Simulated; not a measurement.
Species: Pm36+. Configuration: [Ar] 3d7 (the NIST ground configuration). Calculated with a radial shooting solver on a logarithmic mesh with Libxc functionals: scalar-relativistic Kohn-Sham, LDA (Slater exchange, Perdew-Wang correlation), spin-polarised, spherical densities, point nucleus; open shells are filled with parallel spins first (spin-orbit coupling, left out, can overturn this in heavy ions).

Normalised radial functions P(r) = r R(r), r in bohr:

```
   r/bohr * 3s down, o 3p down (the largest magnitude, 2.28, reaches the edge; | marks zero, & curves that meet)
 0.002461                             o    *
 0.003055                             o     *
 0.003821                             |o     *
 0.004743                             |o     *
 0.005886                             |o      *
 0.007364                             | o      *
  0.00914                             | o       *
  0.01134                             |  o      *
  0.01419                             |    o   *
  0.01761                             |     o*
  0.02186                             |    *  o
  0.02735                             |*         o
  0.03394                         *   |            o
  0.04246                    *        |              o
   0.0527               *             |               o
  0.06541             *               |             o
  0.08183               *             |        o
   0.1016                      *      | o
    0.126                     o       |  *
   0.1577           o                 |               *
   0.1957    o                        |                        *
   0.2429   o                         |                          *
   0.3039       o                     |                     *
   0.3771               o             |             *
   0.4718                      o      |     *
   0.5856                           o | *
   0.7268                            o*
```

3s down: eigenvalue -3056.4 eV, 2 radial nodes at r = 0.0287, 0.118 bohr, <r> = 0.251 bohr, 90 % of the charge inside 0.367 bohr. 3p down: eigenvalue -2814.5 eV, 1 radial node at r = 0.106 bohr, <r> = 0.247 bohr, 90 % of the charge inside 0.368 bohr.

Run time: the run behind this took 0.15 s on one thread (processor not recorded).
